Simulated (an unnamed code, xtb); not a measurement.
# Ranking isomers of C6H5NOSi

6 gas-phase structures of C6H5NOSi, from a drawn sample of its isomers (lower ones may exist). Each was relaxed with GFN2-xTB; where two conformers were screened, the lower at r2SCAN-D4/def2-SVP is listed:

A. `C#C[Si@@H]1OC=C[C@H]1C#N`, a singlet
B. `N#CC1=C(C=O)C=C[SiH2]1`, a singlet
C. `C#CC#CC[Si@H](O)C#N`, a singlet
D. `N#CC1=CC=C(C=O)[SiH2]1`, a singlet
E. `C#C[Si@@H]1OC=C[C@@H]1C#N`, a singlet
F. `N#CC1=CC(C=O)=C[SiH2]1`, a singlet

**Question.** Estimate their order in r2SCAN-D4/def2-SVP energy at these geometries, lowest first.

**Answer.** Calculated order at r2SCAN-D4/def2-SVP: D (0.000), F (0.102), B (0.107), A (0.430), E (0.430), C (1.087) eV. Less than 1 kcal/mol parts F and B; A and E, so the order within those pairs means little. CCSD(T)/def2-SVP + ΔMP2/def2-TZVPP after further relaxation puts A lowest instead.

Energies above the lowest of each column, in eV; the last columns are at PBE-D3(BJ)/def2-SVP geometries and were run for some of them only (a dash: not run or not comparable):

```csv
structure,GFN2-xTB,HF/STO-3G,r2SCAN-D4/def2-SVP,PBE-D3(BJ)/def2-SVP,CCSD(T)/def2-SVP + ΔMP2/def2-TZVPP
D,0.387,0.283,0.000,0.000,0.213
F,0.574,0.245,0.102,0.107,0.234
B,0.541,0.290,0.107,0.106,0.271
A,0.000,0.000,0.430,0.508,0.000
E,0.016,0.004,0.430,0.519,–
C,1.226,1.741,1.087,–,–
```

CCSD(T)/def2-SVP + ΔMP2/def2-TZVPP puts A lowest of those it was run on; r2SCAN-D4/def2-SVP picks D, PBE-D3(BJ)/def2-SVP picks D. CCSD(T)/def2-SVP + ΔMP2/def2-TZVPP orders those it was run on as A (0.000), D (0.213), F (0.234), B (0.271) eV. Less than 1 kcal/mol parts D and F; F and B, so the order within those pairs means little. Some further structures that were screened fall inside this span and aren't listed. Flexible structures stand in one conformer each, not always the lowest. Frequencies (GFN2-xTB) were run for A, B, D, F alone. The ΔMP2 step shifts differences by up to 0.400 eV, which makes them less sure. ΔMP2 is the change of the MP2 energy from the smaller to the larger basis.

Over these structures GFN2-xTB departs from r2SCAN-D4/def2-SVP by 0.347 eV on average once a common shift is removed. The r2SCAN-D4/def2-SVP energy: about 2.1 s on a shared host (unnamed code).

Hardware for the timed runs behind this: 4 threads of Arm Neoverse V2. The machines were shared, and the unnamed code was a development build.
